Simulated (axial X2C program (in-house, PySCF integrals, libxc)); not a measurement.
Levels of FrMg by electron attachment to FrMg⁺ (EOM-EA-CCSD)

Computed with an in-house all-electron X2C program for linear molecules (integrals from PySCF): two-component X2C with atomic mean-field Coulomb and Gaunt terms, Gaussian nuclei, basis Fr dyall-acv3z, Mg dyall-acv3z with contracted cores.

R = 4.352 Å (near the PBE0 minimum at charge 0 of the determinant lowest at the starting distance; the state shown can have its own minimum elsewhere).

Hartree–Fock spinors of FrMg⁺ (one of each Kramers pair; a window near the gap, which can cut inner shells):

```csv
ω,occupied,ε (eV),character
1/2,yes,-25.12,100% Fr p
3/2,yes,-19.90,100% Fr p
1/2,yes,-19.89,99% Fr p
1/2,yes,-10.28,"80% Mg s, 8% Fr p, 7% Fr d"
1/2,no,-3.24,"67% Fr s, 21% Mg p, 5% Fr p"
1/2,no,-2.37,"49% Fr p, 42% Mg p, 8% Fr d"
3/2,no,-2.31,"48% Mg p, 40% Fr p, 11% Fr d"
1/2,no,-2.02,"44% Mg p, 30% Fr p, 13% Fr s"
1/2,no,-1.85,"40% Fr p, 40% Fr d, 18% Mg p"
3/2,no,-1.83,"48% Fr p, 40% Fr d, 12% Mg p"
```

Levels of FrMg obtained by attaching an electron to FrMg⁺:

```json
{"Ω": "1/2", "binding energy (eV)": "3.738", "above lowest (cm⁻¹)": "0", "attached spinor": "66% Fr sσ, 25% Mg pσ", "one-particle weight": "0.97"}
{"Ω": "1/2", "binding energy (eV)": "2.785", "above lowest (cm⁻¹)": "7685", "attached spinor": "51% Mg pπ, 31% Fr pπ, 14% Fr dπ", "one-particle weight": "0.95"}
{"Ω": "3/2", "binding energy (eV)": "2.731", "above lowest (cm⁻¹)": "8123", "attached spinor": "57% Mg pπ, 24% Fr pπ, 18% Fr dπ", "one-particle weight": "0.95"}
{"Ω": "1/2", "binding energy (eV)": "2.457", "above lowest (cm⁻¹)": "10327", "attached spinor": "45% Mg pσ, 20% Fr pσ, 14% Fr sσ", "one-particle weight": "0.94"}
{"Ω": "1/2", "binding energy (eV)": "2.095", "above lowest (cm⁻¹)": "13246", "attached spinor": "49% Fr pπ, 26% Fr dπ, 8% Fr dσ", "one-particle weight": "0.98"}
{"Ω": "3/2", "binding energy (eV)": "2.023", "above lowest (cm⁻¹)": "13830", "attached spinor": "65% Fr pπ, 29% Fr dπ", "one-particle weight": "0.98"}
{"Ω": "1/2", "binding energy (eV)": "2.003", "above lowest (cm⁻¹)": "13989", "attached spinor": "44% Fr pσ, 34% Fr dσ, 11% Fr pπ", "one-particle weight": "0.98"}
```

Problem. Take the first Ω = 1/2 and Ω = 3/2 rows of π character: how far apart are they, and which lies lower?

Solution. E(3/2) − E(1/2) = 8123 − 7685 = 438 cm⁻¹ at EOM-EA-CCSD: regular, Ω = 1/2 lower. Splittings at this level can be off by ten to twenty per cent.

This point took 9.2 s on 1 thread of Arm Neoverse V2, with other jobs on the host.

Reference electrons by ω block (each with its −ω partner): 1/2: 29, 3/2: 14, 5/2: 5, 7/2: 1. 10 electrons of FrMg⁺ correlated (inner shells frozen), 92 natural virtual spinors (a truncated set); levels can be off by some tenths of an eV. Roots sought by Ω: (1/2: 5, 3/2: 4, 5/2: 2, 7/2: 1); the list ends where they run out and leaves out roots under 60 % one-particle weight. The solver can skip a root, and states that need a further excitation, which the method places far too high, are missing though they may lie low or lowest. T1 of the reference 0.006 (Lee–Taylor). The reference was not checked to be the lowest state of its species. Number of frozen shells: Fr 5 s, 4 p, 3 d, 1 f; Mg 2 s, 1 p.
